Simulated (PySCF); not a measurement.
Job file and geometry (Å, from GFN2-xTB) of an NMR shielding run on SMILES C[C@@H]1[CH2][GaH2-][N+]1(C)C, C5H14GaN, GIAO PBE0/pcSseg-1 NMR shielding, non-relativistic, gas phase (PySCF 2.14.0, density-fitted response routines); density fitting, a coarse starting grid and PySCF grid level 2 are the driver's defaults:

```
$ OMP_NUM_THREADS=1 python probes_run.py task.json out

{"job": {"kind": "nmr", "xc": "PBE0", "basis": "pcSseg-1"}, "charge": 0, "multiplicity": 1}
C     -1.193970    -1.595731    -0.230766
C     -0.758031    -0.286966     0.415290
C     -1.647426     0.922831     0.083304
Ga    -0.079554     2.153368     0.473593
N      0.627986     0.153350     0.093246
C      0.933887     0.068233    -1.327664
C      1.637156    -0.551792     0.868342
H     -1.306813    -1.486758    -1.307315
H     -0.486146    -2.398230    -0.027175
H     -2.157908    -1.886509     0.180709
H     -0.763911    -0.415395     1.505478
H     -1.982417     0.881738    -0.960044
H     -2.549108     0.911781     0.700584
H      0.631254     3.074565    -0.565400
H      0.325075     2.436749     1.954053
H      1.881920     0.578145    -1.511613
H      0.157135     0.588686    -1.890898
H      1.012994    -0.966331    -1.675126
H      1.649909    -1.625109     0.648218
H      2.618799    -0.135019     0.641658
H      1.440247    -0.404663     1.931052
```

**Question.** Write the output of this run.

**Answer.** 
```
coarse grid: 73048 points
cycle   1  E = -2177.6528908137  dE =  3.497e-02  |g| = 9.886e-01  |ddm| = 3.984e+00
cycle   2  E = -2177.6077211712  dE =  4.517e-02  |g| = 1.119e+00  |ddm| = 1.117e+00
cycle   3  E = -2177.7488025200  dE = -1.411e-01  |g| = 9.481e-02  |ddm| = 7.022e-01
cycle   4  E = -2177.7502360040  dE = -1.433e-03  |g| = 3.068e-02  |ddm| = 1.087e-01
cycle   5  E = -2177.7504604749  dE = -2.245e-04  |g| = 7.701e-03  |ddm| = 3.194e-02
cycle   6  E = -2177.7504733222  dE = -1.285e-05  |g| = 1.815e-03  |ddm| = 8.499e-03
cycle   7  E = -2177.7504739445  dE = -6.224e-07  |g| = 6.309e-04  |ddm| = 1.670e-03
final grid: 155536 points
cycle   8  E = -2177.7504592497  dE = -6.182e-08  |g| = 9.011e-04  |ddm| = 2.846e-03
cycle   9  E = -2177.7504590486  dE =  2.012e-07  |g| = 1.346e-03  |ddm| = 1.700e-03
cycle  10  E = -2177.7504594149  dE = -3.663e-07  |g| = 9.867e-05  |ddm| = 1.027e-03
cycle  11  E = -2177.7504594171  dE = -2.214e-09  |g| = 9.013e-06  |ddm| = 8.600e-05
cycle  12  E = -2177.7504594171  dE = -8.185e-12  |g| = 3.985e-06  |ddm| = 1.558e-05
converged SCF energy = -2177.7504594171

GIAO shielding tensors (ppm)
atom      isotropic    diamagn.    paramagn.     s11        s22        s33       span
  0 C      169.645     247.629     -77.984    155.553    165.212    188.170     32.617
  1 C      122.855     250.411    -127.556     93.495    117.430    157.639     64.144
  2 C      166.049     250.918     -84.869    142.997    156.156    198.993     55.996
  3 Ga    1415.630    2638.818   -1223.188   1353.320   1439.417   1454.152    100.831
  4 N      209.056     323.150    -114.094    183.127    202.936    241.104     57.977
  5 C      147.247     249.540    -102.293    124.462    138.269    179.009     54.546
  6 C      139.727     247.132    -107.405    107.058    125.595    186.527     79.469
  7 H       30.837      31.360      -0.523     26.957     29.846     35.707      8.750
  8 H       30.474      31.210      -0.736     25.047     28.896     37.478     12.431
  9 H       30.611      29.745       0.866     26.261     27.970     37.603     11.342
 10 H       28.416      34.940      -6.525     26.627     27.062     31.558      4.931
 11 H       30.629      32.087      -1.458     27.545     28.457     35.885      8.340
 12 H       30.366      31.171      -0.806     26.533     26.893     37.671     11.139
 13 H       26.816      29.569      -2.754     20.148     23.114     37.185     17.037
 14 H       26.797      30.010      -3.213     20.474     23.010     36.908     16.434
 15 H       29.462      31.230      -1.768     25.287     27.103     35.997     10.710
 16 H       28.779      31.951      -3.171     24.490     27.695     34.153      9.663
 17 H       29.849      31.984      -2.135     25.286     28.272     35.989     10.703
 18 H       29.352      31.155      -1.803     25.054     27.294     35.707     10.654
 19 H       29.431      30.439      -1.008     25.357     26.362     36.574     11.216
 20 H       29.191      31.193      -2.001     24.413     27.320     35.841     11.428
```

Relativistic effects, spin–orbit coupling among them, are left out; they matter for Ga and for the light atoms bonded to it.

Size and cost of the density-fitted run: 213 basis functions, 84 s wall time on 1 thread of an Arm Neoverse N1, shared host; peak memory 0.88 GiB.
